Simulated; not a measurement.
C₆H₆, charge +1, doublet (typed; the unrestricted solution is spin-contaminated), geometry from GFN2-xTB (a state made from the parent by changing its charge; the spin is typed, not shown lowest); the program with MP2/STO-3G.

This input is right and runs as meant.

Input for the program:
Input:
```yaml
crystal:
  periodic: [false, false, false]
  atoms:
    - {symbol: C, position_ang: [-0.76596115, 1.13457554, 0.04321457]}
    - {symbol: C, position_ang: [-1.36282008, -0.12550981, -0.05286156]}
    - {symbol: C, position_ang: [-0.61165995, -1.29037458, 0.00180888]}
    - {symbol: C, position_ang: [0.76596115, -1.13457554, -0.04321457]}
    - {symbol: C, position_ang: [1.36282008, 0.12550981, 0.05286156]}
    - {symbol: C, position_ang: [0.61165995, 1.29037458, -0.00180888]}
    - {symbol: H, position_ang: [-1.38048513, 2.00817218, 0.23976822]}
    - {symbol: H, position_ang: [-2.42662031, -0.20356231, -0.25702087]}
    - {symbol: H, position_ang: [-1.07254586, -2.26329428, -0.06190391]}
    - {symbol: H, position_ang: [1.38048513, -2.00817218, -0.23976822]}
    - {symbol: H, position_ang: [2.42662031, 0.20356231, 0.25702087]}
    - {symbol: H, position_ang: [1.07254586, 2.26329428, 0.06190391]}
basis:
  gaussian:
    orbitals: STO-3G
total_charge: 1
magnetization: {spin_polarized: true, initial_magnetization: 1}
correlation: {method: mp2}
```

It converges to -227.95909 Eh.

Edit:
```diff
 correlation: {method: mp2}
+accuracy: tight
```

What does the program do after this edit?

accuracy has a value that isn't offered. The program stops before any SCF cycle: `Error: YAML parse error: error: line 22 column 1: unknown variant 'tight', expected one of low, medium, high`.

Edit:
```diff
   gaussian:
-    orbitals: STO-3G
+    orbitals_basis: STO-3G
 total_charge: 1
```

Predict the outcome of the edited job.

A key is misspelt. The program stops before any SCF cycle: `Error: YAML parse error: error: line 18 column 5: unknown field 'orbitals_basis', expected one of orbitals, fitting, final_grid, nuclear_model, ghost_atoms, point_charges, symmetry_tolerance_ang, pivot_positions_ang, initial_orbitals, maximum_overlap, occupati`.

Edit:
Input:
```diff
   atoms:
-    - {symbol: C, position_ang: [-0.76596115, 1.13457554, 0.04321457]}
-    - {symbol: C, position_ang: [-1.36282008, -0.12550981, -0.05286156]}
-    - {symbol: C, position_ang: [-0.61165995, -1.29037458, 0.00180888]}
-    - {symbol: C, position_ang: [0.76596115, -1.13457554, -0.04321457]}
-    - {symbol: C, position_ang: [1.36282008, 0.12550981, 0.05286156]}
-    - {symbol: C, position_ang: [0.61165995, 1.29037458, -0.00180888]}
-    - {symbol: H, position_ang: [-1.38048513, 2.00817218, 0.23976822]}
-    - {symbol: H, position_ang: [-2.42662031, -0.20356231, -0.25702087]}
-    - {symbol: H, position_ang: [-1.07254586, -2.26329428, -0.06190391]}
-    - {symbol: H, position_ang: [1.38048513, -2.00817218, -0.23976822]}
-    - {symbol: H, position_ang: [2.42662031, 0.20356231, 0.25702087]}
-    - {symbol: H, position_ang: [1.07254586, 2.26329428, 0.06190391]}
+    - {symbol: C, position_ang: [-1.44745680, 2.14403704, 0.08166370]}
+    - {symbol: C, position_ang: [-2.57535671, -0.23717917, -0.09989387]}
+    - {symbol: C, position_ang: [-1.15586979, -2.43845455, 0.00341829]}
+    - {symbol: C, position_ang: [1.44745680, -2.14403704, -0.08166370]}
+    - {symbol: C, position_ang: [2.57535671, 0.23717917, 0.09989387]}
+    - {symbol: C, position_ang: [1.15586979, 2.43845455, -0.00341829]}
+    - {symbol: H, position_ang: [-2.60873881, 3.79489543, 0.45309627]}
+    - {symbol: H, position_ang: [-4.58564779, -0.38467702, -0.48569905]}
+    - {symbol: H, position_ang: [-2.02681793, -4.27700633, -0.11698144]}
+    - {symbol: H, position_ang: [2.60873881, -3.79489543, -0.45309627]}
+    - {symbol: H, position_ang: [4.58564779, 0.38467702, 0.48569905]}
+    - {symbol: H, position_ang: [2.02681793, 4.27700633, 0.11698144]}
 basis:
```

What happens when this is run?

Coordinates in bohr were typed under position_ang. The run ends without an error, but with the wrong result: -225.87085 Eh against -227.95909 Eh for the correct input (2.09 Eh). Signs: <S^2> 8.06 in place of 0.92.

Edit:
```diff
   atoms:
-    - {symbol: C, position_ang: [-0.76596115, 1.13457554, 0.04321457]}
+    - {symbol: C, position: [-0.76596115, 1.13457554, 0.04321457]}
```

What happens when this is run?

position was typed without its unit. The program stops before any SCF cycle: `Error: invalid value for 'crystal.atoms': an atom of a molecule in open space has symbol and position_ang alone`.
